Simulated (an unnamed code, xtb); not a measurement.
Species: CaF₂, net charge 0, singlet state. SMILES: [F][Ca][F]

Atoms: Ca1, F2, F3. Bonds: Ca1-F2, Ca1-F3.

Optimised bond lengths (Å) and angles (degrees) at several levels: GFN1-xTB with xtb; SVWN5/def2-TZVP with the unnamed code; PBE0/def2-TZVP with the unnamed code; wB97X-V/def2-TZVP with the unnamed code; MP2/def2-TZVP with the unnamed code (large frozen core: 11 orbitals frozen, as many as an argon core on Ca plus the F 1s shells).

```
coordinate  GFN1-xTB  SVWN5/def2-TZVP  PBE0/def2-TZVP  wB97X-V/def2-TZVP  MP2/def2-TZVP
----------  --------  ---------------  --------------  -----------------  -------------
Ca1-F2         1.865       (withheld)           1.996              2.010          2.049
F2-Ca1-F3      134.5       (withheld)           145.0              151.2          161.1
```

**Question.** Some entries are withheld; supply them.

**Answer.** 
- Ca1-F2, SVWN5/def2-TZVP: 1.962
- F2-Ca1-F3, SVWN5/def2-TZVP: 134.2
